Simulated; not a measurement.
The numbers below are computed, except where a source is named.
All-electron atom: Fm LXXVI in [Ar] 3d7 (the NIST ground configuration). Code: a radial shooting solver on a logarithmic mesh with Libxc functionals. Model: Dirac Kohn-Sham, exchange-only PBE, spin-unpolarised, spherical densities, finite nucleus; open shells fill j = l - 1/2 first; Fermi nuclear charge, rms radius 5.89 fm (estimated from 0.836 A^(1/3) + 0.57 fm).

Normalised radial functions P(r) = r R(r) (large component), r in bohr:

```
   r/bohr * 2p1/2, o 3p1/2, + 3d3/2 (the largest magnitude, 4.57, reaches the edge; | marks zero, & curves that meet)
 0.001188                             +o*
 0.001475                             +o *
 0.001831                             + o*
 0.002272                             + o *
  0.00282                             + o  *
   0.0035                             +  o  *
 0.004343                             +   o  *
 0.005348                             +    o  *
 0.006637                             +     o   *
 0.008237                             +      o     *
  0.01022                             |+      o      *
  0.01269                             |+       o        *
  0.01575                             |+        o          *
  0.01954                             | +        o            *
  0.02426                             |  +       o              *
   0.0301                             |    +    o                *
  0.03736                             |      &                  *
  0.04637                             | o       +            *
  0.05755                        o    |            +    *
  0.07142                 o           |            *  +
  0.08864            o                |       *         +
     0.11          o                  |   *            +
   0.1365            o                |*             +
   0.1695                 o           *          +
   0.2103                       o     *     +
    0.261                          o  *  +
    0.324                            o*+
   0.4021                             &
```

2p1/2: eigenvalue -32277 eV, 0 radial nodes, <r> = 0.0393 bohr, 90 % of the charge inside 0.0674 bohr. 3p1/2: eigenvalue -11975.8 eV, 1 radial node at r = 0.0490 bohr, <r> = 0.117 bohr, 90 % of the charge inside 0.177 bohr. 3d3/2: eigenvalue -9973.7 eV, 0 radial nodes, <r> = 0.115 bohr, 90 % of the charge inside 0.178 bohr.

Cost: the run behind this took 0.07 s on one thread (processor not recorded).
